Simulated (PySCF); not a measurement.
Several molecules and their computed UV-vis stick spectra, shuffled. Computed, not measured: TDDFT PBE0/def2-SVPD, vertical, gas phase, core orbitals frozen in the response (PySCF). Geometries: PBE0-D3(BJ)/def2-SVP; one conformer of each isolated species. Triplets are in the Tamm–Dancoff approximation. Relativistic effects are left out although some hold elements past zinc.

A. `[C-]#[N+]C#CC#C`
B. `C[C@@H](F)OCCC(F)(F)F`
C. `N#CCP`
D. `C#[C][Ge]([NH2])([F])[F]`

Lowest singlet levels (six at most, fewer where fewer were computed) with oscillator strengths:

1. 8.09 eV (f 0.033); 8.72 eV (f 0.040); 8.88 eV (f 0.038); 8.93 eV (f 0.039); 9.06 eV (f 0.030); 9.36 eV (f 0.005); T1 7.86 eV
2. 6.13 eV (f 0.000); 6.40 eV (f 0.002); 6.42 eV (f 0.002); 6.77 eV (f 0.013); 6.94 eV (f 0.027); 7.07 eV (f 0.049); T1 4.87 eV
3. 4.01 eV (f 0.000); 4.18 eV (f 0.000 summed over 2 states); 6.37 eV (f 0.053 summed over 2 states); 6.38 eV (f 0.000); 6.64 eV (f 0.000 summed over 2 states); 6.78 eV (f 2.019) [of 10 roots; the last level is left out, as the window may have cut its degenerate partner]; T1 3.19 eV
4. 6.47 eV (f 0.053); 6.93 eV (f 0.031); 6.99 eV (f 0.177); 7.52 eV (f 0.018); 7.72 eV (f 0.017); 7.81 eV (f 0.005); T1 5.25 eV

Task: Match each spectrum to its molecule.

Result: 1 = B, 2 = D, 3 = A, 4 = C.
- A: S1 at 4.01 eV, HOMO-1/HOMO→LUMO/LUMO+1 (≥92%); Löwdin shares by element: HOMO (one of a set within 0.03 eV) carbon 80% or more (atoms not listed hold the other 20%); LUMO (one of a set within 0.03 eV) carbon 57% or more, nitrogen 15% (atoms not listed hold the other 28%); HOMO -7.97 and LUMO -2.20 eV; point group C∞v, 6 of its 9 listed states under f = 0.0005.
- B: S1 at 8.09 eV, HOMO→LUMO (95%); Löwdin shares by element: HOMO oxygen 56%, carbon 23% or more (atoms not listed hold the other 21%); LUMO carbon 24% or more, hydrogen 22% or more (atoms not listed hold the other 54%); HOMO -8.71 and LUMO 0.55 eV.
- C: S1 at 6.47 eV, HOMO→LUMO (96%); Löwdin shares by element: HOMO phosphorus 63%, carbon 15%, nitrogen 8%; LUMO phosphorus 41%, carbon 30%, hydrogen 8% or more (atoms not listed hold the other 21%); HOMO -8.03 and LUMO -0.36 eV; point group Cs.
- D: S1 at 6.13 eV, HOMO-1→LUMO (59%), HOMO-2→LUMO+1 (22%); Löwdin shares by element: HOMO nitrogen 68%, hydrogen 13% or more, germanium 7%; LUMO carbon 65%, germanium 16%, hydrogen 6% or more; HOMO -8.59 and LUMO -0.79 eV.

A slash joins orbitals within 0.01 eV of each other, whose weights are summed (≥ marks a lower bound).

Time and hardware: 4 timed runs behind this (TDDFT PBE0/def2-SVPD; inputs of 7 to 18 atoms) took 11 s to 6 min of wall time each, on one thread of Arm Neoverse V1 or Intel Xeon Platinum 8488C (where recorded). Some hosts were shared with other jobs.
